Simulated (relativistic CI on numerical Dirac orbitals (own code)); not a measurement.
## What each ingredient does to the levels of Mt XLVI

Base calculation: Dirac-Coulomb-Breit CI, separate exchange-only KLI orbitals for each configuration, a model potential for QED, unscaled Slater integrals.

Configuration list (outside the closed core [Kr] 4d10): 4f14 5s2 5p2, 4f14 5s 5p3, 4f14 5s2 5p 5d, 4f14 5p4, 4f14 5s2 5d2, 4f14 5s2 5p 5f, 4f14 5s 5p2 5d, 4f14 5s2 5p 5g, 4f14 5s2 5f2, 4f14 5s 5p2 5f, 4f14 5p2 5d2, 4f12 5s2 5p4, 4f14 5s2 5d 5f, 4f14 5s 5p2 5g, 4f14 5p3 5d, 4f14 5s 5p 5d2, 4f14 5s2 5p 6s, 4f13 5s2 5p3, 4f14 5s2 5g2, 4f14 5s2 5d 6s, 4f13 5s 5p4, 4f14 5p2 5f2, 4f14 5s2 5d 5g, 4f14 5s2 5p 6p, 4f14 5p3 5f, 4f14 5s 5p 5d 5f, 4f14 5s2 5f 6s, 4f14 5p3 6s, 4f14 5s 5p 5d 6s, 4f13 5s 5p3 5d, 4f13 5s2 5p 5d2, 4f14 5p2 5g2, 4f14 5s 5p2 6s, 4f14 5s2 5p 6d, 4f13 5s2 5p2 5d, 4f14 5s2 5f 5g. Levels of other configurations are missing.

Variants: (1) QED terms removed; (2) configuration mixing switched off. Shifts of the energy above 4f14 5s2 5p2 3P_0, in eV, for the lowest level and the first level of each name with at least 55 % of one term (blank where a level changes its place among those of its configuration and J or its character, or is not in the variant):

```csv
Level,Base,Δ(1),Δ(2)
4f14 5s2 5p2 3P_0,0.000,0.000,0.000
4f14 5s2 5p2 3P_1,220.046,+0.036,+0.169
4f14 5s2 5p2 1D_2,223.499,+0.037,+0.437
4f14 5s2 5p 5d 3F°_2,380.084,+0.508,-0.070
4f14 5s2 5p2 3P_2,446.381,+0.082,+1.224
4f14 5s2 5p2 1S_0,454.267,+0.085,+1.639
4f14 5s 5p3 3D°_3,549.200,+1.634,+1.152
4f14 5s 5p3 3P°_0,553.674,+1.621,+1.596
4f14 5s 5p3 1D°_2,561.821,+1.605,+2.442
4f14 5s2 5p 5d 3P°_0,614.429,+0.585,-0.793
4f14 5s2 5p 5d 3P°_1,614.786,+0.580,+0.327
4f14 5s2 5p 5f 3G_3,619.847,+0.510,+1.127
4f14 5s2 5p 5d 3F°_4,642.803,+0.483,+0.399
4f14 5s2 5p 5d 3D°_3,658.674,+0.501,+0.142
4f14 5s2 5p 5d 1P°_1,661.013,+0.497,+0.627
4f14 5p4 3P_2,666.920,+3.136,+4.404
4f14 5p4 1S_0,673.994,+3.133,+5.502
4f13 5s2 5p3 3D_1,686.616,-0.808,-0.155
4f14 5s 5p2 5d 5D_0,697.611,+2.135,-1.365
4f14 5s 5p2 5d 3P_0,732.440,+2.091,+0.785
```

At this charge energies of transitions that change n are usually good to better than 1 %, and those within a shell (Δn = 0) to a few per cent.

Ionisation energy from the two ground configurations alone: base 2044.09 eV; QED terms removed 2044.51 eV.

LS names give the leading component of a level, which can be under half, so a name can repeat, a term be missing and a line seem to break the LS rules.

Timing: 3 timed runs behind this needed 5 to 7.1 s of wall time each, on one thread (processor not recorded).
